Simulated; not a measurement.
Energy profile

The step: CH₄BrClSi ([CH3][SiH]([Cl])[Br]) → CH₃ClSi ([CH2][SiH][Cl]) + HBr; bonds formed: Br2–H4; bonds broken: Si1–Br2, C3–H4 (atoms numbered as in the saddle structure below).

Si1  (-0.725, 0.320, 0.586)
Br2  (-0.365, -1.514, -2.004)
C3  (0.937, 0.478, 0.215)
H4  (0.423, -0.569, -0.987)
H5  (-1.805, 1.107, -0.028)
Cl6  (-1.434, -1.077, 1.841)
H7  (1.268, 1.334, -0.364)
H8  (1.702, -0.080, 0.741)
(Å)

Electronic energies by CCSD(T) at an estimated basis limit (MP2 extrapolated from triple and quadruple zeta, plus CCSD(T) − MP2 in triple zeta), on PBE0-D4/def2-TZVP structures; CH4BrClSi, singlet; no counterpoise correction. Program: an electronic-structure code. Basis: def2-TZVPP and def2-QZVPP. Cores are frozen in the correlated methods. Filled d shells of the heavier atoms are correlated. The def2 sets are not built for correlating such inner shells, so the correlated values are less sure here. Extrapolation: Hartree–Fock as exp(−7.88 √X), correlation as X^−2.97.

**Question.** Give the profile in eV, counted from the start structure. (To be estimated.)

**Answer.** Computed:
| point | eV |
| --- | --- |
| start structure | 0.000 |
| saddle | 3.604 |
| end structure | 3.358 |
| separated: CH3ClSi (linked as [CH2][SiH][Cl]; Si1, C3, H5, Cl6, H7, H8; singlet) + HBr (Br2, H4; singlet) | 3.505 |

No T1 diagnostic of these runs exceeds 0.013. The restricted Hartree–Fock reference is unstable towards an unrestricted one at one or more of these structures.

For scale, one of the runs: CCSD(T)/def2-TZVPP, 219 basis functions, launched by `dft run in.yaml --threads 4 --pin off --events-out ev --progress --plain --max-ram 9574MiB`. Time: 2.3 min of wall clock on 4 CPU threads of an Intel Xeon; the host was shared. Peak host memory: 3.2 GiB.
